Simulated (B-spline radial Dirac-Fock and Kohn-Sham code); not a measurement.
**5d5/2 photoionisation of Cm⁵⁺ near threshold**

System: Cm⁵⁺, [Rn] 5f5. The computed 5d5/2 threshold is 188.3 eV; without correlation, outer thresholds are uncertain by 1 to 2 eV. With an open shell the threshold is an average over the terms of the final ion.

The run's input, task.json:

```json
{"items": [{
  "Z": 96,
  "q": 5,
  "cfg": [[1, 0, 2], [2, 0, 2], [2, 1, 6], [3, 0, 2], [3, 1, 6], [3, 2, 10], [4, 0, 2], [4, 1, 6], [4, 2, 10], [4, 3, 14], [5, 0, 2], [5, 1, 6], [5, 2, 10], [5, 3, 5], [6, 0, 2], [6, 1, 6]],
  "A": 247,
  "rrms": 5.8153,
  "do": ["binding", "quiet", "photo", "scan"],
  "hv": [60, 66.2, 75.6, 100, 111.0, 199.0, 859.0, 3530.0, 8047.8, 8730.0, 10100.0, 15000, 30000, 80000, 100000, 200000]
}]}
```

Command: `python xray_run.py task.json out`

Model: Dirac-Hartree-Slater photoionisation with all multipoles and Dirac-Fock thresholds. Program: a radial atomic solver. Interchannel coupling and autoionising resonances are not included, so magnitudes near threshold are approximate.

```tsv
kinetic energy (eV)	σ (Mb)	β
1.5	0.653	1.00
1.9	0.647	1.04
2.3	0.639	1.09
2.9	0.631	1.14
3.7	0.620	1.19
4.6	0.606	1.25
5.7	0.590	1.30
7.2	0.571	1.36
9.0	0.548	1.42
11.2	0.520	1.47
14.0	0.486	1.51
17.5	0.446	1.52
21.9	0.407	1.51
27.4	0.364	1.46
34.2	0.321	1.34
42.8	0.278	1.13
53.5	0.238	0.81
66.9	0.206	0.39
83.7	0.181	-0.08
104.7	0.166	-0.49
130.9	0.161	-0.70
163.6	0.161	-0.69
204.6	0.164	-0.50
255.8	0.165	-0.24
319.9	0.163	0.05
400.0	0.155	0.33
```

The cross section has a minimum of 0.16 Mb near 131 eV kinetic energy, a Cooper minimum, where a dipole matrix element changes sign; it needs a radial node in the bound orbital. It is largest at the lowest energy, 0.653 Mb. β ranges from -0.70 (at 130.9 eV) to 1.52.
